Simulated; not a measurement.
Harmonic frequencies (cm⁻¹) at PBE0-D4/def2-TZVP from the program: 82, 90, 100, 168, 169, 369, 412, 423, 517, 525, 555, 723, 796, 846, 862, 894, 930, 933, 935, 943, 2194, 2211, 2216, 2225, 2227, 2230, 2232.

Q: Which molecule is it?
A. `CC[SiH](O)O`
B. `[SeH][Si]([SeH])([SeH])[SeH]`
C. `N[Si](N)(O)Br`
D. `F[SiH]([SiH3])[SiH3]`

A: D.

Wall-clock times of runs on species here: PBE0-D4/def2-TZVP vibrational analysis (4 runs), 93 s to 3.3 min each. They ran on 2 to 4 threads of AMD EPYC 7R13 or Arm Neoverse V2 (where recorded), plus one NVIDIA H100 GPU for one of the runs. Some shared hosts and GPUs; development build.
